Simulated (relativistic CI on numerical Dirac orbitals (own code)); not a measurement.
## Electric-dipole lines of Es54+

Method of calculation: Dirac-Coulomb-Breit CI, KLI orbitals optimised for each configuration, model QED (radiative potential, 1s self-energy scaled to tabulated hydrogen-like ionisation energies), unscaled Slater integrals (own radial code, finite nucleus).

Configuration list (outside the closed core [Ar] 3d10): 4s²4p⁶4d⁹, 4s²4p⁶4d⁸4f, 4s²4p⁵4d¹⁰, 4s²4p⁵4d⁹4f, 4s4p⁶4d¹⁰, 4s4p⁶4d⁹4f, 4s²4p⁶4d⁸5s, 4s²4p⁶4d⁷4f5s, 4s²4p⁶4d⁸5p, 4s²4p⁵4d⁹5s, 4s²4p⁶4d⁸5f, 4s²4p⁶4d⁷5s5p, 4p⁶4d¹⁰4f, 4s²4p⁵4d⁹5d, 4s4p⁶4d⁹5s, 4s²4p⁶4d⁸6p, 4p⁶4d¹⁰5p, 4p⁶4d⁹4f², 4p⁶4d⁸4f³, 4p⁵4d¹⁰4f², 4p⁵4d⁹4f³, 4p⁶4d⁸4f²5s, 4p⁶4d¹⁰5s, 4p⁵4d¹⁰4f5s, 4p⁶4d⁹5s², 4p⁶4d⁸4f5s², 4p⁵4d¹⁰5s², 4p⁵4d⁹4f5s². Double excitations out of closed p, d and f shells are left out; levels of such configurations are missing from the list, as are those of other unlisted configurations, and high levels can miss mixing partners. These lack a partner that the ground configuration has and come out too high: 4s²4p⁶4d⁸5p, 4s²4p⁵4d⁹5s, 4s²4p⁶4d⁸5f, 4s²4p⁵4d⁹5d, 4s²4p⁶4d⁸6p.

```tsv
λ vac (Å)	Lower	Upper	A (s⁻¹)	E lower (10³ cm⁻¹)	E upper (10³ cm⁻¹)
9.4084	4s²4p⁶4d⁹ ²D5/2 [1]	4s²4p⁵4d⁹5s ²D°5/2 [335]	7.72e+12	0.0	10628.8
10.207	4s²4p⁶4d⁹ ²D5/2 [1]	4s²4p⁶4d⁸5p ²P°3/2 [233]	1.03e+13	0.0	9797.5
10.212	4s²4p⁶4d⁹ ²D3/2 [2]	4s²4p⁶4d⁸5p ²F°5/2 [297]	7.72e+12	649.8	10441.8
10.234	4s²4p⁶4d⁹ ²D5/2 [1]	4s²4p⁶4d⁸5p ²D°5/2 [228]	6.78e+12	0.0	9771.2
10.258	4s²4p⁶4d⁹ ²D5/2 [1]	4s²4p⁶4d⁸5p ²D°5/2 [225]	6.65e+12	0.0	9748.1
10.263	4s²4p⁶4d⁹ ²D5/2 [1]	4s²4p⁶4d⁸5p ²F°7/2 [223]	4.97e+12	0.0	9743.4
11.036	4s²4p⁶4d⁹ ²D5/2 [1]	4s²4p⁶4d⁸5p ²F°7/2 [195]	8.93e+12	0.0	9061.1
11.038	4s²4p⁶4d⁹ ²D5/2 [1]	4s²4p⁶4d⁸5p ⁴D°3/2 [194]	8.59e+12	0.0	9059.6
11.074	4s²4p⁶4d⁹ ²D5/2 [1]	4s²4p⁶4d⁸5p ²D°5/2 [188]	5.74e+12	0.0	9030.3
11.079	4s²4p⁶4d⁹ ²D3/2 [2]	4s²4p⁶4d⁸5p ²D°3/2 [218]	1.38e+13	649.8	9676.2
17.172	4s²4p⁶4d⁹ ²D3/2 [2]	4s²4p⁵4d¹⁰ ²P°1/2 [147]	2.30e+13	649.8	6473.1
17.256	4s²4p⁶4d⁸4f ²K°15/2 [54]	4s²4p⁵4d⁹4f ²I13/2 [204]	1.21e+13	3419.1	9214.1
17.274	4s²4p⁶4d⁸4f ²K°13/2 [37]	4s²4p⁵4d⁹4f ²I11/2 [187]	1.23e+13	3231.2	9020.3
17.313	4s²4p⁶4d⁸4f ²I°13/2 [61]	4s²4p⁵4d⁹4f ²H11/2 [210]	1.06e+13	3520.0	9295.9
17.348	4s²4p⁶4d⁸4f ²I°11/2 [44]	4s²4p⁵4d⁹4f ²H9/2 [198]	9.62e+12	3336.7	9101.1
25.509	4s²4p⁵4d¹⁰ ²P°3/2 [19]	4s²4p⁵4d⁹4f ²D5/2 [158]	3.67e+12	2770.4	6690.6
26.897	4s²4p⁵4d¹⁰ ²P°3/2 [29]	4s²4p⁵4d⁹4f ²D5/2 [158]	4.54e+12	2972.6	6690.6
27.174	4s²4p⁶4d⁹ ²D5/2 [1]	4s²4p⁶4d⁸4f ²P°3/2 [72]	1.07e+13	0.0	3680.0
27.440	4s²4p⁶4d⁹ ²D5/2 [1]	4s²4p⁶4d⁸4f ²D°5/2 [69]	8.29e+12	0.0	3644.4
27.460	4s²4p⁶4d⁹ ²D5/2 [1]	4s²4p⁶4d⁸4f ²F°7/2 [68]	9.61e+12	0.0	3641.6
27.563	4s²4p⁶4d⁹ ²D3/2 [2]	4s²4p⁶4d⁸4f ²F°5/2 [84]	9.58e+12	649.8	4277.9
27.829	4s²4p⁶4d⁹ ²D5/2 [1]	4s²4p⁶4d⁸4f ⁴G°5/2 [67]	1.15e+12	0.0	3593.4
27.926	4s²4p⁶4d⁹ ²D3/2 [2]	4s²4p⁶4d⁸4f ²D°3/2 [83]	8.35e+12	649.8	4230.7
29.957	4s²4p⁶4d⁹ ²D3/2 [2]	4s²4p⁶4d⁸4f ²P°1/2 [75]	2.76e+12	649.8	3987.9
31.812	4s²4p⁶4d⁸4f ²F°5/2 [3]	4s²4p⁵4d⁹4f ⁴D3/2 [98]	1.73e+12	2519.2	5662.6
31.834	4s²4p⁶4d⁸4f ⁴P°3/2 [4]	4s²4p⁵4d⁹4f ⁴P1/2 [100]	3.59e+12	2536.2	5677.4
31.933	4s²4p⁶4d⁸4f ²H°11/2 [21]	4s²4p⁵4d⁹4f ²G9/2 [120]	1.84e+12	2794.2	5925.7
31.983	4s²4p⁶4d⁸4f ⁴I°15/2 [14]	4s²4p⁵4d⁹4f ⁴H13/2 [116]	3.37e+12	2737.1	5863.7
32.024	4s²4p⁶4d⁸4f ²I°13/2 [6]	4s²4p⁵4d⁹4f ²H11/2 [101]	3.46e+12	2570.0	5692.6
32.101	4s²4p⁶4d⁸4f ⁴H°13/2 [18]	4s²4p⁵4d⁹4f ⁴G11/2 [118]	2.53e+12	2765.3	5880.4
32.112	4s²4p⁶4d⁸4f ⁴F°7/2 [5]	4s²4p⁵4d⁹4f ⁴F5/2 [97]	1.89e+12	2544.9	5659.0
32.179	4s²4p⁶4d⁸4f ²H°9/2 [12]	4s²4p⁵4d⁹4f ²G7/2 [109]	1.42e+12	2657.6	5765.1
32.213	4s²4p⁶4d⁸4f ⁴G°11/2 [24]	4s²4p⁵4d⁹4f ²G9/2 [123]	1.91e+12	2869.9	5974.2
32.222	4s²4p⁶4d⁸4f ⁴H°11/2 [9]	4s²4p⁵4d⁹4f ⁴G9/2 [102]	2.95e+12	2599.9	5703.3
32.337	4s²4p⁶4d⁸4f ⁴G°9/2 [7]	4s²4p⁵4d⁹4f ⁴F7/2 [99]	2.60e+12	2582.9	5675.3
32.988	4s²4p⁶4d⁸4f ²K°13/2 [37]	4s²4p⁵4d⁹4f ²I11/2 [133]	2.05e+12	3231.2	6262.7
33.312	4s²4p⁶4d⁹ ²D3/2 [2]	4s²4p⁶4d⁸4f ²D°3/2 [70]	1.11e+12	649.8	3651.7
33.825	4s²4p⁶4d⁸4f ⁴G°9/2 [7]	4s²4p⁵4d⁹4f ⁴G9/2 [89]	8.28e+11	2582.9	5539.3
33.913	4s²4p⁶4d⁸4f ⁴H°11/2 [9]	4s²4p⁵4d⁹4f ⁴H11/2 [91]	7.15e+11	2599.9	5548.6
33.922	4s²4p⁶4d⁹ ²D5/2 [1]	4s²4p⁶4d⁸4f ²F°5/2 [27]	7.92e+11	0.0	2947.9
33.970	4s²4p⁶4d⁹ ²D5/2 [1]	4s²4p⁶4d⁸4f ⁴G°7/2 [26]	7.48e+11	0.0	2943.8
33.971	4s²4p⁶4d⁹ ²D3/2 [2]	4s²4p⁶4d⁸4f ⁴G°5/2 [67]	6.97e+11	649.8	3593.4
34.020	4s²4p⁶4d⁸4f ²H°9/2 [12]	4s²4p⁵4d⁹4f ²H9/2 [95]	1.22e+12	2657.6	5597.0
34.352	4s²4p⁶4d⁸4f ²I°13/2 [6]	4s²4p⁵4d⁹4f ²I13/2 [87]	7.72e+11	2570.0	5481.0
34.644	4s²4p⁶4d⁸4f ⁴I°15/2 [14]	4s²4p⁵4d⁹4f ⁴I15/2 [96]	7.47e+11	2737.1	5623.6
```

Terms are leading LS components. Brackets give the number of a level in order of energy, since labels repeat. The list gives strong lines, with weight on those to low levels, without lines whose two gauges differ by over a factor of 2.5, among the lowest 400 of 6322 levels, so that lines to higher ones, which can be the strongest, are missing. Levels whose partners in the same complex of configurations lie outside the list can be far off, and so can their lines. Rates are taken at the computed energies, electric ones in the length gauge.

At this charge energies of transitions that change n are usually good to better than 1 %, and those within a shell (Δn = 0) to a few per cent.

LS names give the leading component of a level, which can be under half, so a name can repeat, a term be missing and a line seem to break the LS rules.

Timing: the calculation behind this took 13 s on one thread of Arm Neoverse N1. The host was shared with other jobs, which can slow a run.
